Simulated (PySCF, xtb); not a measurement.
C₂H₃ClF₂Si, SMILES F/C=C\[Si@H](F)Cl.

GFN2-xTB run with xtb 6.7.1 at its own geometry gives an orbital gap of 4.65 eV and a dipole moment of 1.79 D.

Geometry optimised at PBE-D3(BJ)/def2-SVP. The structure was generated by enumeration; whether it is a known compound was not checked. One conformer was computed; it need not be the lowest.

Task: What does ωB97X/def2-TZVP (PySCF) give? (Estimate from the structure and the level; the computed values follow.)

Result: gap 11.72 eV (levels -10.78 and 0.94 eV), dipole 2.62 D.
